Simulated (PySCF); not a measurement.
Series: icosahedral heteroboranes. All species are isolated molecules in the gas phase. Each species was relaxed from one start; no search for lower structures was made at this level. In the def2 sets, heavy atoms carry core potentials.

Computed with ωB97X-D3(BJ)/def2-SVPD // PBE0-D3(BJ)/def2-SVP (PySCF 2.14.0). All candidates: neutral, multiplicity 1. Delta-SCF ions had no search for a lower state. 

```
Property                                  Result
--------------------------------------  --------
HOMO–LUMO gap                           10.90 eV
vertical ionisation energy (Delta-SCF)  10.78 eV
dipole moment                             2.92 D
```

Task: Name which member has these values.
(A) para-Si2B10H12
(B) ortho-As2B10H10
(C) TeB11H11
(D) ortho-P2B10H10

Result: D, ortho-P2B10H10. The others give para-Si2B10H12: 12.16 eV, 10.85 eV, 0.00 D; TeB11H11: 10.56 eV, 10.80 eV, 5.88 D; ortho-As2B10H10: 10.68 eV, 10.68 eV, 4.06 D
